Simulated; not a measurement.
Reactions of C2H5ClOSSi (`OC[Si]1(Cl)CS1`).

Gas-phase electronic energies from the program, PBE0-D4/def2-TZVP geometries. CBS: MP2 limit from def2 TZ/QZ plus the TZ coupled-cluster correction, frozen cores. This one scheme is used for every species, atoms too. DFT in def2-TZVPP. No spin–orbit coupling; open shells (•) take unrestricted orbitals. Spin–orbit coupling would lower the free atoms: a little for C, Cl, O, S, Si. Each species was taken in one conformer, which may not be the lowest.

```csv
reaction,CCSD(T)/CBS(def2) (eV)
`OC[Si]1(Cl)CS1` + H₂ → `Cl[SiH]1CS1` + CH₃OH,-0.21
`OC[Si]1(Cl)CS1` → `C[Si](S)(Cl)C=O`,-0.67
`OC[Si]1(Cl)CS1` → 2 C• + Cl• + 5 H• + O• + S• + Si•,42.17
`OC[Si]1(Cl)CS1` + `NCN` → `NCNCO` + `Cl[SiH]1CS1`,0.26
`OC[Si]1(Cl)CS1` + `BO` → `OBCO` + `Cl[SiH]1CS1`,-0.09
`OC[Si]1(Cl)CS1` → `C[SiH](Cl)OC=S`,?
`OC[Si]1(Cl)CS1` + H₂ → `C[Si]1(Cl)CS1` + H₂O,-1.40
`OC[Si]1(Cl)CS1` + CH₄ → `C[Si]1(Cl)CS1` + CH₃OH,?
```

**Question.** Fill in the missing values. (Best estimate.)

**Answer.** The program gave: `OC[Si]1(Cl)CS1` → `C[SiH](Cl)OC=S`: -0.93 eV; `OC[Si]1(Cl)CS1` + CH₄ → `C[Si]1(Cl)CS1` + CH₃OH: -0.07 eV.

Largest T1 diagnostic: 0.014, for `C[SiH](Cl)OC=S`.

Wall-clock times of runs on species here (2 to 13 atoms): PBE0-D4/def2-TZVPP single point (13 runs), 0.05 to 31 s each; CCSD(T)/def2-TZVPP single point (13 runs), 0.1 s to 9.1 min each. They ran on 2 to 4 threads of various Arm Neoverse and Intel Xeon processors (where recorded). Some hosts were shared, so the times are rough. The program was a development build.
